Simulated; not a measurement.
Results of a calculation; reference values are marked as such.
Problem. All-electron atom: Np+ in [Rn] 5f4 6d1 7s1. Code: a radial shooting solver on a logarithmic mesh with Libxc functionals. Model: scalar-relativistic Kohn-Sham, LDA (Slater exchange, Perdew-Wang correlation), spin-polarised, spherical densities, point nucleus; open shells are filled with parallel spins first (spin-orbit coupling, left out, can overturn this in heavy ions). Some entries of the table are withheld. Estimate them.

orbital,occ.,eigenvalue (hartree),r(max) (bohr),<r> (bohr)
1s up,1,-4378.606,0.007959,0.01342
1s down,1,-4378.605,0.007959,0.01342
2s up,1,-822.3319,0.04748,0.05637
2s down,1,-822.3306,0.04748,0.05637
2p up,3,-680.3609,0.04072,0.05270
2p down,3,-680.3597,0.04072,0.05270
3s up,1,-208.5542,0.1345,0.1455
3s down,1,-208.5403,0.1345,0.1455
3p up,3,-169.2802,0.1376,0.1500
3p down,3,-169.2660,0.1376,0.1500
3d up,5,-135.8626,0.1125,0.1365
3d down,5,-135.8509,0.1125,0.1365
4s up,1,-53.65998,0.2993,0.3147
4s down,1,-53.64916,0.2993,0.3147
4p up,3,-40.84232,0.3206,0.3397
4p down,3,-40.83226,0.3207,0.3397
4d up,5,-28.17821,0.3236,0.3522
4d down,5,-28.16719,0.3236,0.3522
4f up,7,-14.81776,0.2801,0.3475
4f down,7,-14.80257,0.2801,0.3474
5s up,1,-12.22441,0.6200,0.6526
5s down,1,-12.17587,0.6195,0.6516
5p up,3,-8.23272,0.6902,0.7360
5p down,3,-8.17096,0.6893,0.7346
5d up,5,-4.10014,0.7798,0.8627
5d down,5,-4.02477,0.7780,0.8606
6s up,1,-2.10363,1.314,1.432
6s down,1,-2.01971,1.315,1.437
6p up,3,-1.14175,1.573,1.774
6p down,3,-1.06740,1.579,1.783
5f up,4,-0.41963,1.021,1.391
7s up,1,-0.37439,(1),3.618
5f down,0,-0.33692,1.018,1.410
7s down,0,-0.32317,(2),3.752
6d up,1,-0.31850,2.303,(3)
6d down,0,-0.26019,2.327,(4)

Solution. 
(1) 7s up r(max) (bohr): 3.228
(2) 7s down r(max) (bohr): 3.288
(3) 6d up <r> (bohr): 2.870
(4) 6d down <r> (bohr): 2.981

Run time: the run behind this took 0.29 s on one thread (processor not recorded).
